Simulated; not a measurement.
A set of 12 reactions (ligand exchange), with CCSD(T)/CBS values in kJ/mol:

| reaction | ΔE |
| --- | --- |
| `C#[C][GeH]([F])[F]` + H₂Se → `[F][GeH]([F])[SeH]` + `C#C` | -40.6 |
| `N[SiH2]OCF` + H–F → `FCO[SiH2]F` + NH₃ | -83.6 |
| `[O]=[W]([OH])([Cl])([Cl])[Cl]` + H–F → `[O]=[W]([OH])([F])([Cl])[Cl]` + HCl | -7.0 |
| `C[B](C)[InH2]` + H₂Se → `CB(C)[SeH]` + `[InH3]` | -99.5 |
| `NC1=C([SiH2]F)N1` + `[SiH3]P` → `F[SiH2]P[SiH3]` + `NC1=CN1` | 30.4 |
| `F[CH2][GaH][SiH3]` + HCl → `[SiH3][GaH][Cl]` + `CF` | -161.3 |
| `C[C](C)(C)[Ge]([Cl])([Cl])[Cl]` + HI → `[Cl][Ge]([Cl])([Cl])[I]` + `CC(C)C` | -55.5 |
| `N[CH2][Al]([OH])[SH]` + H–F → `[OH][Al]([F])[SH]` + CH₃NH₂ | -201.0 |
| `CB(O)[SiH2]O` + CH₃NH₂ → `CNB(C)O` + `O[SiH3]` | -126.7 |
| `F[SiH2]O[SiH](F)F` + HCl → `F[SiH](F)O[SiH2]Cl` + H–F | 44.4 |
| `C[Si]1(Br)CN1` + HCl → `C[Si]1(Cl)CN1` + HBr | -1.0 |
| `[SiH3][SiH2][GeH2][SiH3]` + H–F → `[F][GeH2][SiH2][SiH3]` + SiH₄ | -20.7 |

Computed with an electronic-structure code on PBE0-D4/def2-TZVP structures; ΔE is electronic, products minus reactants. CCSD(T)/CBS is the MP2 limit (def2-TZVPP, def2-QZVPP) plus CCSD(T) − MP2 in def2-TZVPP, frozen cores. This one scheme is used for every species. DFT in def2-TZVPP. B3LYP here is the variant with VWN-RPA as its local correlation; programs differ in this. def2 core potentials past Kr. For Br, Ga, Ge, I, In, Se, W outer-core shells are correlated without core-valence functions, which leaves a few kJ/mol of doubt a bond. Scalar relativity is left out up to krypton. Each species was taken in one conformer, which may not be the lowest.

Give the mean, mean absolute and largest difference (level minus CCSD(T)/CBS, kJ/mol) for: PBE-D4, PBE0-D4, B3LYP-D4, ωB97X-V, ωB97M-V, B2PLYP, PBE, r2SCAN, PBE0, HF/def2-TZVPP, CCSD(T)/def2-TZVPP, HF/def2-QZVPP, MP2/def2-QZVPP, HF/CBS(def2). (Best estimate.)

The program gave:
```tsv
level	mean	mean absolute	largest
PBE-D4	1.0	6.3	16.5
PBE0-D4	-0.5	4.7	10.0
B3LYP-D4	-3.3	4.7	-13.5
ωB97X-V	-3.9	5.1	-20.3
ωB97M-V	-3.0	4.0	-15.2
B2PLYP	-4.6	7.2	-19.8
PBE	-1.0	6.4	-15.9
r2SCAN	-4.6	5.9	-15.8
PBE0	-2.4	4.4	-17.3
HF/def2-TZVPP	-13.9	20.3	-43.3
CCSD(T)/def2-TZVPP	0.3	3.4	7.3
HF/def2-QZVPP	-14.5	21.2	-46.0
MP2/def2-QZVPP	0.1	3.7	16.6
HF/CBS(def2)	-14.6	21.3	-46.3
```

The largest T1 diagnostic in the set is 0.021, for `[O]=[W]([OH])([Cl])([Cl])[Cl]` (customary mark 0.02).

CCSD(T)/CBS is a level of theory with its own doubt, and the functionals carry their triple-zeta basis error, so these figures describe this set and don't rank the functionals.

Wall times of runs on species here (2 to 17 atoms): PBE-D4/def2-TZVPP single point (39 runs), 0.2 to 4.5 s each on 2 to 4 threads, plus one NVIDIA H100 GPU for one of the runs; wB97X-V/def2-TZVPP single point (39 runs), 0.4 to 15 s each on 2 to 4 threads, plus one NVIDIA H100 GPU for one of the runs; MP2/def2-QZVPP single point (27 runs), 4.3 to 46 s each on 2 to 4 threads, plus one NVIDIA H100 GPU for one of the runs; PBE0-D4/def2-TZVP vibrational analysis (36 runs), 1.2 s to 5 min each on 2 to 4 threads. They ran on various AMD EPYC, Arm Neoverse and Intel Xeon processors (where recorded). Some hosts and some GPUs were shared with other jobs. The program was a development build.
